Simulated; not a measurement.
Someone proposes this structure and relaxes it. [ZrCl3(OH)]+ (intended: bonds Zr1–Cl2, Zr1–Cl3, Zr1–Cl4, Zr1–O5, O5–H6), all coordinates scaled by 0.88.

```xyz
6

Zr     0.2263    -0.0709    -0.0111
Cl     1.8639     0.8515    -0.6711
Cl     0.8342    -0.7804     1.7496
Cl     0.2055    -1.7217    -1.1256
O     -1.1650     0.7251     0.0118
H     -1.9649     0.9964     0.0464
```
Charge +1, spin multiplicity 2.

### Question
What does the optimisation end at, by PBE0/def2-TZVP with def2 ECPs, unrestricted as run?

### Answer
After 15 energy evaluations the energy has fallen by 791.1 kJ/mol and the intended bonds are there. Against the start: No longer counted as bonds: Zr1–H6 (2.44 → 2.81 Å). The end point (Cs): minimum.

Final geometry:
```xyz
6

Zr     0.3213     0.0580    -0.0857
Cl     1.9983     1.3873    -0.8764
Cl     0.8444    -1.4308     1.7580
Cl     0.3225    -2.2720    -0.7642
O     -1.3380     0.8690    -0.0130
H     -2.1485     1.3885    -0.0187
```

At the end point <S²> = 0.76. Spin–orbit coupling is left out, which matters for heavy atoms. The multiplicity was held at 2; other spin states were not compared, and one may lie lower. Bonds are judged by distance (1.2 times the sum of covalent radii, 1.32 for bridging hydrogen, 1.5 where pieces are held stiffly; atoms across a flat four-ring of two O, N, S or halogen bridges, and doubly bridged s-block atoms, are not joined).
